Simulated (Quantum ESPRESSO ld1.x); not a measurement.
Q: The mean radii <r> (bohr) of the occupied orbitals of an atom or ion are listed with their occupations. Calculated with ld1.x of Quantum ESPRESSO 7.5: non-relativistic Kohn-Sham, LDA (Slater exchange, VWN5 correlation), spin-unpolarised, spherical densities, point nucleus.

| orbital | occ. | <r> |
|---|---|---|
| 1s | 2 | 0.01734 |
| 2s | 2 | 0.07019 |

Name the element and its charge.

A: Z = 87, francium, charge +83: Fr83+ in [He] 2s2. The 1s radius gives Z: for a bare nucleus <r> = 1.5/Z, 0.01724 bohr for Z = 87, and screening makes it slightly larger (0.01734 here). The occupations add up to 4, and the charge is Z minus that.

Timing: the calculation behind this took 0.77 s (wall time) on one thread (processor not recorded).
